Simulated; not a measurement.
The numbers below are computed, except where a source is named.
Po+, 83 electrons, occupied as [Hg] 6p3. Code: a radial shooting solver on a logarithmic mesh with Libxc functionals. Model: scalar-relativistic Kohn-Sham, PBE, spin-polarised, spherical densities, point nucleus; open shells are filled with parallel spins first (spin-orbit coupling, left out, can overturn this in heavy ions).

Unscreened Slater integrals over Kohn-Sham orbitals (cm^-1). They are taken over the spin-up orbitals.

integral,value
"F0(6p,6p)",76033
"F2(6p,6p)",41390
"F0(6p,6s)",84362
"G1(6p,6s)",51813
"F0(6p,5d)",93818
"F2(6p,5d)",29090
"G1(6p,5d)",10633
"G3(6p,5d)",9166.1
"F0(6p,5p)",96176
"F2(6p,5p)",22387
"G0(6p,5p)",3701.5
"G2(6p,5p)",5013.7
"F0(6s,6s)",97595
"F0(6s,5d)",115720
"G2(6s,5d)",23066
"F0(6s,5p)",120170
"G1(6s,5p)",9232.8
"F0(5d,5d)",168220
"F2(5d,5d)",88217
"F4(5d,5d)",59140
"F0(5d,5p)",186700
"F2(5d,5p)",95113
"G1(5d,5p)",116560
"G3(5d,5p)",72771
"F0(5p,5p)",214120
"F2(5p,5p)",115600

Derived for the open shells (J is the average intra-shell exchange parameter used in DFT+U). 6p: J = F2/5 = 8278 cm^-1.

Time and hardware: the run behind this took 0.44 s (wall time) on one thread (processor not recorded).
